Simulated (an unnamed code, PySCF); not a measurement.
Reaction (SMILES): [BeH2] (BeH2) → [BeH2] (BeH2) as doublet, charge +1 + e-

Wanted: adiabatic ionisation energy (0 K, with zero-point energies), in eV. Terms: UHF or UKS for open shells; dispersion terms only where a functional's name holds one; non-relativistic; no spin-orbit coupling. Ab initio and DFT rows: single points at B3LYP-D3(BJ) geometries (unnamed code), with unscaled harmonic terms from B3LYP/6-31G* at its own minima. The spin state of an ion or metal species was assumed, not searched. The cation is the bent H–Be–H structure with both hydrogens bound to Be; the Be⁺···H₂ complex, which can lie lower, was not considered, so the value is adiabatic for the H–Be–H structure only.

| species | coefficient | E at BP86/def2-SVP (PySCF), Eh | E at M06-2X/def2-TZVPD (PySCF), Eh | zero-point energy, kcal/mol |
|---|---|---|---|---|
| [BeH2] (BeH2) | -1 | -15.88430 | -15.89763 | 8.32 |
| [BeH2] (BeH2) as doublet, charge +1 | +1 | -15.46451 | -15.47267 | 5.32 |

 1 Eh = 27.2114 eV and 1 eV = 23.0605 kcal/mol.

Question: Work the quantity out at each level.

Answer: 
- BP86/def2-SVP: the sum of coefficient times E is 0.41979 Eh, or 11.423 eV; the thermal terms add -0.130. Result: 11.29 eV.
- M06-2X/def2-TZVPD: the sum of coefficient times E is 0.42496 Eh, or 11.564 eV; the thermal terms add -0.130. Result: 11.43 eV.
